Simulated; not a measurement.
Geometry optimisation, DFT PBE, scalar-relativistic, plane waves, PAW.

Input:

```yaml
crystal:
  lattice:
    - [7.573114, 0.0, 0.0]
    - [3.786557, 6.558509, 0.0]
    - [0.0, 0.0, 16.776426]
  atoms:
    - { symbol: H, position: [0.1111111, 0.11111111, 0.05960745] }
    - { symbol: H, position: [0.44444442, 0.11111111, 0.05960745] }
    - { symbol: H, position: [0.77777774, 0.11111111, 0.05960745] }
    - { symbol: H, position: [0.1111111, 0.44444443, 0.05960745] }
    - { symbol: H, position: [0.44444442, 0.44444443, 0.05960745] }
    - { symbol: H, position: [0.77777774, 0.44444443, 0.05960745] }
    - { symbol: H, position: [0.1111111, 0.77777775, 0.05960745] }
    - { symbol: H, position: [0.44444442, 0.77777775, 0.05960745] }
    - { symbol: H, position: [0.77777773, 0.77777775, 0.05960745] }
    - { symbol: C, position: [0.1111111, 0.11111111, 0.12517565] }
    - { symbol: C, position: [0.44444442, 0.11111111, 0.12517565] }
    - { symbol: C, position: [0.77777774, 0.11111111, 0.12517565] }
    - { symbol: C, position: [0.1111111, 0.44444443, 0.12517565] }
    - { symbol: C, position: [0.44444442, 0.44444443, 0.12517565] }
    - { symbol: C, position: [0.77777774, 0.44444443, 0.12517565] }
    - { symbol: C, position: [0.1111111, 0.77777775, 0.12517565] }
    - { symbol: C, position: [0.44444442, 0.77777775, 0.12517565] }
    - { symbol: C, position: [0.77777773, 0.77777775, 0.12517565] }
    - { symbol: C, position: [-0.11111111, 0.22222221, 0.15589048] }
    - { symbol: C, position: [0.22222221, 0.22222221, 0.15589048] }
    - { symbol: C, position: [0.55555553, 0.22222221, 0.15589048] }
    - { symbol: C, position: [-0.11111111, 0.55555554, 0.15589048] }
    - { symbol: C, position: [0.22222221, 0.55555554, 0.15589048] }
    - { symbol: C, position: [0.55555552, 0.55555554, 0.15589048] }
    - { symbol: C, position: [-0.11111111, 0.88888886, 0.15589048] }
    - { symbol: C, position: [0.2222222, 0.88888886, 0.15589048] }
    - { symbol: C, position: [0.55555552, 0.88888886, 0.15589048] }
    - { symbol: C, position: [-0.11111111, 0.22222221, 0.24803498] }
    - { symbol: C, position: [0.22222221, 0.22222221, 0.24803498] }
    - { symbol: C, position: [0.55555553, 0.22222221, 0.24803498] }
    - { symbol: C, position: [-0.11111111, 0.55555554, 0.24803498] }
    - { symbol: C, position: [0.22222221, 0.55555554, 0.24803498] }
    - { symbol: C, position: [0.55555552, 0.55555554, 0.24803498] }
    - { symbol: C, position: [-0.11111111, 0.88888886, 0.24803498] }
    - { symbol: C, position: [0.2222222, 0.88888886, 0.24803498] }
    - { symbol: C, position: [0.55555552, 0.88888886, 0.24803498] }
    - { symbol: C, position: [0.0, 0.0, 0.27874981] }
    - { symbol: C, position: [0.33333332, 0.0, 0.27874981] }
    - { symbol: C, position: [0.66666663, 0.0, 0.27874981] }
    - { symbol: C, position: [0.0, 0.33333332, 0.27874981] }
    - { symbol: C, position: [0.33333331, 0.33333332, 0.27874981] }
    - { symbol: C, position: [0.66666663, 0.33333332, 0.27874981] }
    - { symbol: C, position: [-1.0e-08, 0.66666664, 0.27874981] }
    - { symbol: C, position: [0.33333331, 0.66666664, 0.27874981] }
    - { symbol: C, position: [0.66666663, 0.66666664, 0.27874981] }
    - { symbol: H, position: [0.33333332, 0.0, 0.34431801] }
    - { symbol: H, position: [0.66666663, 0.0, 0.34431801] }
    - { symbol: H, position: [0.0, 0.33333332, 0.34431801] }
    - { symbol: H, position: [0.33333331, 0.33333332, 0.34431801] }
    - { symbol: H, position: [0.66666663, 0.33333332, 0.34431801] }
    - { symbol: H, position: [-1.0e-08, 0.66666664, 0.34431801] }
    - { symbol: H, position: [0.33333331, 0.66666664, 0.34431801] }
    - { symbol: H, position: [0.66666663, 0.66666664, 0.34431801] }
    - { symbol: Ti, position: [0.77777774, 0.11111111, 0.42240377], spin: 1.0 }
magnetization:
  spin_polarized: true
basis:
  ecutwfc: 420.0
kpoints:
  mp_grid: { grid: [2, 2, 1] }
hamiltonian:
  xc: pbe
  pseudopotentials: { kind: paw, paw: { folder: soft_1 } }
scf:
  occupations: { method: gaussian, width: 0.05 }
  lower_state_search: "off"
relax:
  f_tol: 0.03
  max_steps: 60
  adjacent_minimum: "off"
  constraints:
    - { sites: [0, 1, 2, 3, 4, 5, 6, 7, 8, 9, 10, 11, 12, 13, 14, 15, 16, 17, 18, 19, 20, 21, 22, 23, 24, 25, 26] }
```

Launched with:

```bash
$ dft run input.yaml --threads 4 --pin off --max-ram 10240MiB --backend cpu --events-out ev --progress --plain --runs-dir out
```

Where does it end, and by what steps?

The run converged. The force dipped under the threshold on the way, but the program's further checks kept it going. Limits of this set-up: thin slab, slab without dipole correction. After 10 steps the energy has fallen by 1.341 eV; Ti54 moved furthest, 1.48 Å. Parted: H47–Ti54 (1.96 → 2.76 Å), H50–Ti54 (1.96 → 2.76 Å).

```tsv
step	energy less start (eV)	largest force component (eV/Å)	accepted
0	0.0000	2.167	yes
1	-0.5403	1.005	yes
2	-0.8301	0.869	yes
3	-1.0284	0.640	yes
4	-1.1594	0.440	yes
5	-1.2479	0.297	yes
6	-1.3041	0.181	yes
7	-1.3326	0.153	yes
8	-1.3412	0.022	yes
9	-1.3412	0.022	yes
10	-1.3415	0.008	yes
```

```xyz
54
Lattice="7.5731 0.0000 0.0000 3.7866 6.5585 0.0000 0.0000 0.0000 16.7764" Properties=species:S:1:pos:R:3
H 1.262 0.729 1.000
H 3.787 0.729 1.000
H 6.311 0.729 1.000
H 2.524 2.915 1.000
H 5.049 2.915 1.000
H 7.573 2.915 1.000
H 3.787 5.101 1.000
H 6.311 5.101 1.000
H 8.835 5.101 1.000
C 1.262 0.729 2.100
C 3.787 0.729 2.100
C 6.311 0.729 2.100
C 2.524 2.915 2.100
C 5.049 2.915 2.100
C 7.573 2.915 2.100
C 3.787 5.101 2.100
C 6.311 5.101 2.100
C 8.835 5.101 2.100
C 0.000 1.457 2.615
C 2.524 1.457 2.615
C 5.049 1.457 2.615
C 1.262 3.644 2.615
C 3.787 3.644 2.615
C 6.311 3.644 2.615
C 2.524 5.830 2.615
C 5.049 5.830 2.615
C 7.573 5.830 2.615
C 0.000 1.450 4.174
C 2.524 1.457 4.168
C 5.049 1.458 4.168
C 1.262 3.644 4.166
C 3.787 3.643 4.168
C 6.311 3.644 4.166
C 2.531 5.833 4.174
C 5.042 5.833 4.174
C 7.573 5.829 4.166
C 0.000 0.000 4.682
C 2.525 -0.001 4.651
C 5.048 -0.001 4.651
C 1.262 2.187 4.651
C 3.787 2.186 4.655
C 6.311 2.187 4.651
C 2.523 4.372 4.651
C 5.050 4.372 4.651
C 7.573 4.372 4.654
H 2.535 0.002 5.766
H 5.038 0.002 5.766
H 1.269 2.194 5.766
H 3.786 2.186 5.764
H 6.304 2.195 5.766
H 2.521 4.362 5.766
H 5.052 4.362 5.766
H 7.573 4.372 5.763
Ti 7.576 -0.002 6.861
```

Whether the end is a true minimum wasn't checked by a vibrational analysis.

Run time: 2.7 min on 4 threads of Arm Neoverse V1, on a shared host, peak memory 2.5 GiB.
